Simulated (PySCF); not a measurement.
C₁₀H₁₆.
SMILES: `C=C[C@]12CC[C@](CC)(C1)C2`

Jobs on this species (26 atoms, 76 electrons) with PySCF (density fitting). Hardware of each: one thread of an Arm Neoverse V2, on a shared host. The host was shared with other jobs, so the times are rough.

```json
{"level and settings": "PBE0/pcSseg-1, IEF-PCM acetone", "work": "shieldings, ring-centre shieldings, charges and field gradients", "basis functions": "250", "SCF cycles": "?", "wall time": "?"}
{"level and settings": "PBE0/pcSseg-1, IEF-PCM chloroform", "work": "shieldings, ring-centre shieldings", "basis functions": "250", "SCF cycles": "13", "wall time": "49 s"}
{"level and settings": "PBE0-D3(BJ)/def2-SVP, grid level 1", "work": "geometry optimisation from a GFN2-xTB start", "basis functions": "220", "SCF cycles": "46", "wall time": "2.8 min"}
```

Q: Fill in the missing figures.

A: 
- PBE0/pcSseg-1, IEF-PCM acetone; shieldings, ring-centre shieldings, charges and field gradients: 51 s, 13 SCF cycles

Q: What do all jobs in the table cost together?

A: About 4.5 min; the longest takes about 63 % of that, and about 3.4 times as long as the shortest.
